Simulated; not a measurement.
Relative stability

The two ends of one reaction step of C2H7BO2, closed shell (PBE0-D4/def2-TZVP).

A:

B1  (-0.739, 0.469, -0.019)
O2  (0.226, 0.557, -0.984)
C3  (1.406, -0.209, -0.926)
O4  (-1.838, 1.260, -0.182)
H5  (-1.775, 1.787, -0.984)
C6  (-0.642, -0.475, 1.231)
H7  (1.190, -1.282, -0.927)
H8  (2.002, 0.027, -1.808)
H9  (1.994, 0.027, -0.034)
H10  (0.251, -0.259, 1.825)
H11  (-0.560, -1.525, 0.929)
H12  (-1.514, -0.376, 1.878)
(Å)

B:

```json
{"atom": "B1", "x (Å)": "-1.3172", "y (Å)": "0.6768", "z (Å)": "0.9197"}
{"atom": "O2", "x (Å)": "0.2922", "y (Å)": "-0.2008", "z (Å)": "-1.3535"}
{"atom": "C3", "x (Å)": "1.6598", "y (Å)": "0.0784", "z (Å)": "-1.5380"}
{"atom": "O4", "x (Å)": "-1.3190", "y (Å)": "1.6702", "z (Å)": "0.2319"}
{"atom": "H5", "x (Å)": "-0.1790", "y (Å)": "0.6328", "z (Å)": "-1.2418"}
{"atom": "C6", "x (Å)": "-1.3167", "y (Å)": "-0.5801", "z (Å)": "1.7828"}
{"atom": "H7", "x (Å)": "2.1825", "y (Å)": "-0.8766", "z (Å)": "-1.6081"}
{"atom": "H8", "x (Å)": "1.8459", "y (Å)": "0.6371", "z (Å)": "-2.4631"}
{"atom": "H9", "x (Å)": "2.0870", "y (Å)": "0.6431", "z (Å)": "-0.6999"}
{"atom": "H10", "x (Å)": "-0.7163", "y (Å)": "-0.4312", "z (Å)": "2.6823"}
{"atom": "H11", "x (Å)": "-0.8875", "y (Å)": "-1.4021", "z (Å)": "1.2061"}
{"atom": "H12", "x (Å)": "-2.3318", "y (Å)": "-0.8477", "z (Å)": "2.0818"}
```

Program: an electronic-structure code. Basis: def2-TZVPP. Cores are frozen in the correlated methods. B3LYP uses VWN-RPA correlation.

Problem. Which structure is lower at CCSD(T), and by how much? (An estimate is asked for; the value comes from the calculation.)

Solution. Computed: A, by 35.51 kcal/mol (electronic energy, against the other). By their contacts, A is C₂H₇BO₂ ([CH3][O][B]([CH3])[OH]) and B is a complex of CH₃BO ([CH3][B][O]) + CH₄O ([CH3][OH]).

All methods give the same order:

| method | E(B) − E(A) (kcal/mol) |
| --- | --- |
| SPW92 | 42.68 |
| PBE-D4 | 33.99 |
| BLYP-D4 | 30.48 |
| r2SCAN-D4 | 36.95 |
| B97M-V | 36.11 |
| PBE0-D4 | 37.65 |
| B3LYP-D4 | 34.03 |
| r2SCAN0-D4 | 39.42 |
| BHLYP-D4 | 38.02 |
| CAM-B3LYP-D4 | 36.45 |
| wB97X-V | 36.96 |
| wB97M-V | 35.98 |
| B2PLYP | 33.47 |
| PBE-QIDH | 38.54 |
| RPA on PBE | 33.84 |
| HF | 37.02 |
| MP2 | 34.73 |
| CCSD | 36.29 |
| CCSD(T) | 35.51 |

T1 diagnostic: at most 0.014.

Labels in which every atom is bracketed show which atoms are joined, not bond orders.

For scale, one of the runs: CCSD(T)/def2-TZVPP, 253 basis functions, launched by `dft run in.yaml --threads 4 --pin off --events-out ev --progress --plain --max-ram 9574MiB`. Hardware: 4 CPU threads of an Arm Neoverse V1, shared host. Wall time 3 min; peak host memory 6 GiB.
